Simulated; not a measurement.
**Worked example: C2H8Ge + BH(CH3)(SiH3) → C2H10GeSi + BH2(CH3)**

Species: C2H8Ge (ethylgermane) `C[CH2][GeH3]`, singlet; BH(CH3)(SiH3), singlet; C2H10GeSi `[SiH3]C[CH2][GeH3]`, singlet; BH2(CH3), singlet. The partners trade H for SiH3: C–H and B–SiH3 bonds give way to C–SiH3 and B–H.

Shapes, held fixed at every level: PBE0-D4/def2-TZVP. Flexible molecules stand in one conformer, not always the lowest. Programs: an electronic-structure code. Electronic energies: no zero-point or thermal term.

At CCSD(T)/def2-TZVPP; 1 Eh = 2625.50 kJ/mol:

```
      species   energy (Eh)
       C2H8Ge  -2156.474339
BH(CH3)(SiH3)   -356.045396
    C2H10GeSi  -2446.725637
     BH2(CH3)    -65.797563
```

Problem. Work out ΔE of the reaction at this level.

Solution. 
1. Products less reactants: (-2446.725637) + (-65.797563) − [(-2156.474339) + (-356.045396)] = -0.003465 Eh = -9.1 kJ/mol.

Other levels give -16.6 (MP2/def2-TZVPP) to -2.4 kJ/mol (PBE0-D4/def2-TZVPP). No measured value is set beside it here. Relativity is left out for Ge unless named. Correlated rows may include outer-core shells of Ge, which these sets cover unevenly.

Cost: 19 timed runs behind this (inputs of 7 to 14 atoms) took 1.3 s to 1.8 min of wall time each (median 7 s), on 2 to 4 threads of AMD EPYC 7R13 or Arm Neoverse V2 (where recorded), plus one NVIDIA H100 GPU for 4 of the runs. Some hosts and some GPUs were shared with other jobs. The program was a development build.
